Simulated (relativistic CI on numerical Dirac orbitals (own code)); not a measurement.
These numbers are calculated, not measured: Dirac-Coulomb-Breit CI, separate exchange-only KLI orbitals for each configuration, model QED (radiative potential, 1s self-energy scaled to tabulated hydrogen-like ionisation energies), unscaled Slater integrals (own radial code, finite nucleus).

Configurations in the expansion (outside the closed core [Ne]): 3s2.3p6.3d9, 3s2.3p5.3d10, 3s.3p6.3d10, 3s2.3p6.3d8.4s, 3s2.3p6.3d8.4p, 3s2.3p4.3d10.4s, 3s2.3p6.3d8.4d, 3s2.3p5.3d9.4s, 3s2.3p6.3d8.4f, 3s2.3p4.3d10.4p, 3s2.3p4.3d10.4d, 3s2.3p6.3d7.4s2, 3s2.3p5.3d9.4p, 3s.3p5.3d10.4s, 3s2.3p6.3d7.4s.4p, 3s2.3p5.3d9.4d, 3s.3p5.3d10.4p, 3s2.3p6.3d8.5s, 3s2.3p6.3d7.4s.4d, 3s2.3p5.3d9.4f, 3s2.3p6.3d7.4p2, 3s.3p6.3d9.4s, 3s2.3p5.3d8.4s2, 3s.3p5.3d10.4d, 3s2.3p6.3d8.5p, 3s2.3p6.3d7.4p.4d, 3s2.3p6.3d8.5d, 3p6.3d10.4s, 3s2.3p5.3d8.4s.4p, 3s.3p6.3d9.4p, 3s2.3p6.3d8.5f, 3s2.3p6.3d8.5g, 3s2.3p6.3d7.4d2, 3p6.3d10.4p, 3s2.3p5.3d8.4s.4d, 3s2.3p5.3d8.4p2. Levels of other configurations are missing.

At this charge energies of transitions that change n are usually good to better than 1 %, and those within a shell (Δn = 0) to a few per cent.

Outline of the computed level scheme of Es LXXIII. Lowest level of each configuration: 3s2.3p6.3d9 2D_5/2 at 0.00 eV; 3s2.3p5.3d10 2P°_3/2 at 840.24 eV; 3s.3p6.3d10 2S_1/2 at 2604.70 eV; 3s2.3p6.3d8.4s 4F_9/2 at 3212.95 eV; 3s2.3p6.3d8.4p 4D°_7/2 at 3376.21 eV.

Some strong electric-dipole decays among the lowest 45 levels: 3s.3p6.3d10 2S_1/2 → 3s2.3p5.3d10 2P°_3/2 (6.4e+13 s⁻¹); 3s2.3p6.3d8.4p 2D°_3/2 → 3s2.3p6.3d9 2D_3/2 (6.2e+13 s⁻¹); 3s2.3p5.3d10 2P°_1/2 → 3s2.3p6.3d9 2D_3/2 (6.1e+13 s⁻¹); 3s2.3p6.3d8.4p 2P°_3/2 → 3s2.3p6.3d9 2D_5/2 (5.0e+13 s⁻¹); 3s2.3p6.3d8.4p 2D°_5/2 → 3s2.3p6.3d9 2D_5/2 (4.0e+13 s⁻¹); 3s2.3p6.3d8.4p 2F°_7/2 → 3s2.3p6.3d9 2D_5/2 (4.0e+13 s⁻¹); 3s2.3p6.3d8.4p 2D°_5/2 → 3s2.3p6.3d9 2D_5/2 (3.6e+13 s⁻¹); 3s2.3p6.3d8.4p 4D°_3/2 → 3s2.3p6.3d9 2D_5/2 (3.4e+13 s⁻¹).

LS names give the leading component of a level, which can be under half, so a name can repeat, a term be missing and a line seem to break the LS rules.

Time and hardware: the calculation behind this took 6.3 s on one thread (processor not recorded).
